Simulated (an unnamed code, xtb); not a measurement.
One start relaxed at several levels (xtb for GFN2-xTB, else the unnamed code in def2-TZVP; the unnamed code runs restricted): C2H8Cl2Si2, drawn as C[SiH2]C([SiH3])(Cl)Cl.

```xyz
14

Cl     1.0669    -0.2534    -2.6288
C      0.7660     0.2006    -0.9365
Si    -0.0156    -1.2474    -0.0440
C     -0.2818    -0.8634     1.7659
Si    -0.3768     1.6788    -0.8936
Cl     2.3098     0.6220    -0.1606
H      0.8721    -2.4139    -0.1565
H     -1.3078    -1.5680    -0.6681
H      0.6856    -0.5898     2.2345
H     -0.9952    -0.0206     1.8684
H     -0.6967    -1.7583     2.2732
H     -0.5760     2.1160     0.4958
H     -1.6725     1.3172    -1.4876
H      0.2218     2.7802    -1.6621
```
Charge 0, spin multiplicity 1.

Bonds are judged by distance (1.2 times the sum of covalent radii, 1.32 for bridging hydrogen, 1.5 where pieces are held stiffly; atoms across a flat four-ring of two O, N, S or halogen bridges, and doubly bridged s-block atoms, are not joined).

```tsv
level	first stationary point	lowering from it (kcal/mol)	final structure	point group	C–Cl bonds (Å)	C–Si bonds (Å)	C–H bonds (Å)	lowest mode (cm⁻¹)	rough cost (core-s, shared machine)
GFN2-xTB	minimum	0.0	same bonds	C1	1.793	1.892 to 1.926	1.085 to 1.086	54	-
PBE	minimum	0.0	same bonds	C1	1.814 to 1.816	1.876 to 1.918	1.099 to 1.100	67	800
PBE0	minimum	0.0	same bonds	C1	(withheld)	(withheld)	(withheld)	66	2000
```

Question: Estimate the withheld PBE0 entries.

Answer: 
- PBE0, C–Cl bonds (Å): 1.792 to 1.794
- PBE0, C–Si bonds (Å): 1.864 to 1.906
- PBE0, C–H bonds (Å): 1.092 to 1.093

GFN2-xTB: Another start of this set ends 59.5 kcal/mol lower at this level (C[Si@H](Cl)C[SiH2]Cl; C1).
PBE: Another start of this set ends 84.0 kcal/mol lower at this level (C[SiH2][Si](C)(Cl)Cl; C1).
PBE0: Another start of this set ends 86.8 kcal/mol lower at this level (C[Si@H](Cl)C[SiH2]Cl; C1).
